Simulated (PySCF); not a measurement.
Isomers of C6H9NO2. Level of theory: TDDFT PBE0/def2-SVPD, vertical, gas phase, core orbitals frozen in the response (PySCF 2.14.0, density-fitted response routines). Geometries: GFN2-xTB; one conformer of each isolated species. Triplets are in the Tamm–Dancoff approximation.

A. `C=CNC(=O)/C=C/OC`
B. `COC(=O)[C@@H]1C=NCC1`
C. `[H]/N=C\[C@H]1COCCC1=O`

Lowest singlet levels (six at most, fewer where fewer were computed) with oscillator strengths:

1. 238 nm (f 0.005); 219 nm (f 0.008); 185 nm (f 0.015); 176 nm (f 0.073); 174 nm (f 0.004); 172 nm (f 0.085); T1 4.38 eV
2. 290 nm (f 0.000); 248 nm (f 0.002); 223 nm (f 0.007); 205 nm (f 0.019); 202 nm (f 0.010); 182 nm (f 0.034); T1 3.72 eV
3. 255 nm (f 0.000); 248 nm (f 0.521); 218 nm (f 0.312); 212 nm (f 0.004); 190 nm (f 0.004); 186 nm (f 0.004); T1 3.60 eV

Question: Which spectrum belongs to which structure?

Answer: 1 = B, 2 = C, 3 = A.
- A: S1 at 4.86 eV, HOMO-2→LUMO (97%); Löwdin shares by element: HOMO carbon 49% or more, nitrogen 24%, oxygen 5% or more (atoms not listed hold the other 22%); LUMO carbon 51% or more, oxygen 11% or more (atoms not listed hold the other 38%); HOMO -6.58 and LUMO -1.00 eV; point group Cs, 1 of its 6 listed states under f = 0.0005.
- B: S1 at 5.21 eV, HOMO→LUMO (90%); Löwdin shares by element: HOMO nitrogen 55%, carbon 26% or more (atoms not listed hold the other 19%); LUMO carbon 37% or more, nitrogen 23%, oxygen 12% or more (atoms not listed hold the other 27%); HOMO -7.60 and LUMO -0.63 eV.
- C: S1 at 4.28 eV, HOMO→LUMO (68%), HOMO-1→LUMO (26%); Löwdin shares by element: HOMO nitrogen 33%, oxygen 24% or more, carbon 17% or more (atoms not listed hold the other 26%); LUMO carbon 45% or more, oxygen 30% or more (atoms not listed hold the other 25%); HOMO -7.28 and LUMO -1.05 eV.

Timing: 3 timed runs behind this (TDDFT PBE0/def2-SVPD; inputs of 18 atoms) needed 44 to 95 s of wall time each, on one thread of various Arm Neoverse processors. The hosts were shared, so the times are rough.
